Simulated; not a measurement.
A geometry optimisation was started from the structure below. SiH(SiH3), multiplicity 5.

```xyz
6

Si    -0.4354     1.2726     1.1798
H      0.1998     2.4494     0.4715
Si     0.0288    -0.5189    -0.2524
H      0.8326    -0.5797    -1.4611
H     -1.2752    -1.0678    -0.5930
H      0.6495    -1.5555     0.6552
```
Charge 0, spin multiplicity 5.

Calculation: CAM-B3LYP/def2-TZVP, unrestricted.

After 88 energy evaluations the energy has fallen by 2.57 eV and it ends as a complex of H3Si + HSi (closest contact Si1···H6 2.0 Å), SMILES [SiH3].[SiH]. Against the intended bonding: No longer counted as bonds: Si1–Si3 (2.34 → 3.40 Å). The end point (C1): minimum.

Final geometry:
```xyz
6

Si     0.0164     1.5675     1.2493
H      0.0039     2.7608     2.1688
Si     0.1898    -0.8813    -1.0981
H      0.9871    -2.0911    -0.8026
H     -1.1084    -1.1805    -1.7384
H     -0.0886    -0.1753     0.2211
```

At this level the state lies 4.34 eV above the end found at multiplicity 1. At the end point <S²> = 6.01. On the way the run lingered on a plateau 0.121 eV above its end. Which piece holds the spin is not read from the run. Bonds are judged by distance (1.2 times the sum of covalent radii, 1.32 for bridging hydrogen, 1.5 where pieces are held stiffly; atoms across a flat four-ring of two O, N, S or halogen bridges, and doubly bridged s-block atoms, are not joined).
